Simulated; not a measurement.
Results at the PBE0-D4/def2-TZVP geometry: HOMO–LUMO gap (ωB97M-V/def2-TZVPP) 12.00 eV; ideal-gas entropy at 298 K and 1 bar (rigid rotor, harmonic PBE0-D4/def2-TZVP) 295 J/(mol·K); LUMO energy (PBE0/def2-TZVPP) 0.53 eV.

Each molecule was computed in one conformer, which needn't be the lowest.

Which molecule gave them?
A. `NC1(F)C=N1`
B. `ClC1C[SiH2]1`
C. `NC1=NC1F`
D. `N=CN=CF`

C. The others give `N=CN=CF`: 11.24, 310, -1.69; `ClC1C[SiH2]1`: 10.63, 305, -0.24; `NC1(F)C=N1`: 10.78, 293, -1.01.

Wall-clock times of runs on species here: PBE0-D4/def2-TZVP vibrational analysis (4 runs), 39 s to 1.8 min each. They ran on 2 threads of various AMD EPYC, Arm Neoverse and Intel Xeon processors. Shared hosts; development build.
